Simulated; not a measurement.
Program: an electronic-structure code.

Input:

```yaml
crystal:
  periodic: [false, false, false]
  atoms:
    - { symbol: B, position_ang: [-0.016756, -0.302789, -0.414084] }
    - { symbol: Br, position_ang: [-0.080834, -1.450768, -1.970168] }
    - { symbol: C, position_ang: [-0.041454, 1.243076, -0.636465] }
    - { symbol: H, position_ang: [0.316963, 1.569925, -1.62202] }
    - { symbol: C, position_ang: [0.055163, -0.978227, 0.992259] }
    - { symbol: H, position_ang: [-1.10164, 1.552574, -0.559486] }
    - { symbol: H, position_ang: [0.492648, 1.785124, 0.159734] }
    - { symbol: H, position_ang: [-0.390186, -1.981767, 1.037562] }
    - { symbol: H, position_ang: [1.131299, -1.096072, 1.226678] }
    - { symbol: H, position_ang: [-0.365202, -0.341076, 1.786092] }
basis:
  gaussian: { orbitals: def2-SVP }
hamiltonian:
  xc: pbe0
  dispersion: d4
neb:
  order_check: false
  images: 7
  f_tol: 0.03
  max_iterations: 8
  initial_path: linear
  final_atoms:
    - { symbol: B, position_ang: [-0.15020867, 0.29044224, 0.48787436] }
    - { symbol: Br, position_ang: [0.81358962, -0.68263235, -2.85793238] }
    - { symbol: C, position_ang: [-0.36672943, 1.41387617, -0.30977128] }
    - { symbol: H, position_ang: [0.30266593, 0.15660545, -1.75741421] }
    - { symbol: C, position_ang: [0.07364493, -0.99580162, 1.26709383] }
    - { symbol: H, position_ang: [-1.34954637, 1.64563076, -0.73411716] }
    - { symbol: H, position_ang: [0.40441416, 2.17591033, -0.4669225] }
    - { symbol: H, position_ang: [-0.9037009, -1.51044494, 1.31596922] }
    - { symbol: H, position_ang: [0.77459458, -1.67148896, 0.75227436] }
```

Launched with:

```bash
$ dft run input.yaml --threads 2 --pin off --max-ram 3072MiB --backend cpu --events-out ev --progress --plain --runs-dir out
```

What happens when this is run?

The input was rejected before any iteration.

```
Error: invalid value for `neb.final_atoms`: lists 9 atoms but crystal.atoms has 10 — the final endpoint must contain the same atoms in the same order
```

Cost: the PBE0-D4/def2-SVP path search behind this (10 atoms in its input) lasted 0.02 s of wall time on 2 threads of Arm Neoverse V2. The host was shared with other jobs. The program was a development build.
